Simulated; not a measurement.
Task: No+, configuration [Rn] 5f14 7s1 (the NIST ground configuration). All-electron calculation, scalar-relativistic Kohn-Sham, r2SCAN, spin-unpolarised, spherical densities, finite nucleus; meta-GGA in the generalised Kohn-Sham scheme; Fermi nuclear charge, rms radius 5.9 fm (estimated from 0.836 A^(1/3) + 0.57 fm). Program: a radial shooting solver on a logarithmic mesh with Libxc functionals. Some entries of the table are withheld. Estimate them.

| orbital | occ. | eigenvalue (eV) | <r^2> (bohr^2) |
|---|---|---|---|
| 1s | 2 | -150102.3 | 0.0001927 |
| 2s | 2 | -29289.91 | 0.002837 |
| 2p | 6 | -23313.78 | 0.002707 |
| 3s | 2 | -7649.535 | 0.01822 |
| 3p | 6 | -6024.127 | 0.02051 |
| 3d | 10 | (1) | (2) |
| 4s | 2 | (3) | 0.08232 |
| 4p | 6 | -1542.083 | 0.09915 |
| 4d | 10 | -1085.160 | 0.1072 |
| 4f | 14 | -629.7753 | 0.1006 |
| 5s | 2 | -484.3623 | 0.3350 |
| 5p | 6 | -314.6776 | (4) |
| 5d | 10 | -156.5365 | 0.5835 |
| 6s | 2 | -72.1632 | 1.641 |
| 6p | 6 | -33.5643 | 2.736 |
| 5f | 14 | (5) | (6) |
| 7s | 1 | -9.5698 | 13.58 |

Result: 
(1) 3d eigenvalue (eV): -4831.342
(2) 3d <r^2> (bohr^2): 0.01728
(3) 4s eigenvalue (eV): -2071.866
(4) 5p <r^2> (bohr^2): 0.4346
(5) 5f eigenvalue (eV): -13.0082
(6) 5f <r^2> (bohr^2): 1.371

The calculation behind this needed 0.14 s on one thread (processor not recorded).
